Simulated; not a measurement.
Neutral thorium, 90 electrons, occupied as [Rn] 6d2 7s2. All-electron calculation, scalar-relativistic Kohn-Sham, BLYP, spin-unpolarised, spherical densities, finite nucleus; Fermi nuclear charge, rms radius 5.7848 fm. Program: a radial shooting solver on a logarithmic mesh with Libxc functionals.

Unscreened Slater integrals over Kohn-Sham orbitals (cm^-1).

integral,value
"F0(6d,6d)",63075
"F2(6d,6d)",32416
"F4(6d,6d)",21259
"F0(6d,7s)",53596
"G2(6d,7s)",20714
"F0(6d,6p)",76117
"F2(6d,6p)",33913
"G1(6d,6p)",35098
"G3(6d,6p)",21946
"F0(6d,6s)",78963
"G2(6d,6s)",16521
"F0(7s,7s)",48490
"F0(7s,6p)",59744
"G1(7s,6p)",5599.4
"F0(7s,6s)",61037
"G0(7s,6s)",2382.1
"F0(6p,6p)",105220
"F2(6p,6p)",57473
"F0(6p,6s)",114690
"G1(6p,6s)",71792
"F0(6s,6s)",128580

Derived for the open shells (J is the average intra-shell exchange parameter used in DFT+U). 6d: Racah B = F2/49 - 5 F4/441 = 420.5 cm^-1, C = 35 F4/441 = 1687 cm^-1, C/B = 4.01, F4/F2 = 0.656, J = (F2 + F4)/14 = 3834 cm^-1.

Time and hardware: the run behind this took 0.22 s on one thread (processor not recorded).
